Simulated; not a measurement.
Reactions of C2H7ISi, SMILES `C[SiH](C)I`.

Computed with an electronic-structure code on PBE0-D4/def2-TZVP structures; ΔE is electronic, products minus reactants. CCSD(T)/CBS adds triple-zeta CCSD(T) − MP2 to the extrapolated MP2 energy (def2 sets, frozen cores). This one scheme is used for every species, atoms too. DFT in def2-TZVPP. No spin–orbit coupling; open shells (•) take unrestricted orbitals. Spin–orbit coupling would lower the free atoms: a little for C, Si; strongly for I. Elements past krypton have def2 core potentials. For I outer-core shells are correlated without core-valence functions, so the limit isn't a true one: a few kJ/mol of doubt a bond, and 10 to 20 or more in all where bonds break to atoms. Each species was taken in one conformer, which may not be the lowest.

```csv
reaction,PBE-D4 (kJ/mol),ωB97X-V (kJ/mol),CCSD(T)/CBS(def2) (kJ/mol)
`C[SiH](C)I` + `S[SiH2]Cl` → `C[SiH](C)S[SiH2]Cl` + HI,18,21,24
`C[SiH](C)I` → 2 C• + 7 H• + I• + Si•,3887,3869,3872
`C[SiH](C)I` + CH₃OH → `CO[SiH](C)C` + HI,6,-5,1
`C[SiH](C)I` + H₂O → `C[SiH](O)I` + CH₄,-94,-101,-96
`C[SiH](C)I` + H₂ → `C[SiH2]C` + HI,80,75,83
```

Largest T1 diagnostic: 0.012, for Si•.

Wall-clock times of runs on species here: PBE0-D4/def2-TZVP vibrational analysis (9 runs), 0.15 s to 3.8 min each. They ran on 2 to 4 threads of Arm Neoverse V2 (where recorded). Some shared hosts; development build.
